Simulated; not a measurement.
C₃H₃FSZn, SMILES `[F][Zn][C]1=CCS1`. Total charge 0; spin multiplicity 1. The structure was optimised at the PBE0-D4/def2-TZVP level. It is one conformer, not always the lowest.

```xyz
9

F     4.073   -1.100    0.111
Zn    2.416   -0.557    0.006
C     0.619    0.020   -0.102
C    -0.548   -0.455    0.369
C    -1.500    0.573   -0.148
S    -0.075    1.448   -0.910
H    -0.763   -1.338    0.961
H    -2.219    0.228   -0.893
H    -2.003    1.182    0.607
```

Task: What is the dipole moment at B3LYP/def2-TZVPP? (Estimate.)

Result: The calculation gave: 3.23 D, with components (-3.18, -0.17, 0.57) D in this frame, pointing from negative to positive charge.

Task: And with PBE, r2SCAN, ωB97M-V? (Estimate.)

Result: The calculation gave: PBE 3.16 D, r2SCAN 3.24 D, ωB97M-V 3.08 D.

Task: Give the Mulliken charges with B3LYP, PBE, ωB97M-V in def2-TZVPP. (Estimate.)

Result: Computed: 
```csv
atom,B3LYP,PBE,ωB97M-V
F1,-0.48,-0.42,-0.48
Zn2,0.51,0.40,0.56
C3,0.02,0.10,-0.05
C4,-0.19,-0.20,-0.18
C5,-0.12,-0.09,-0.19
S6,-0.10,-0.11,-0.05
H7,0.13,0.12,0.13
H8,0.11,0.11,0.13
H9,0.11,0.11,0.13
```

B3LYP here is the variant with VWN-RPA as its local correlation; programs differ in this.

Wall-clock times of runs on this molecule (9 atoms): PBE0-D4/def2-TZVPP single point, 4 s; B97M-V/def2-TZVPP single point, 12 s; wB97M-V/def2-TZVPP single point, 14 s; PBE0-D4/def2-TZVP relaxation, 44 s; PBE0-D4/def2-TZVP vibrational analysis, 2.8 min. They ran on 4 threads of Arm Neoverse V2. The hosts were shared with other jobs. The program was a development build.
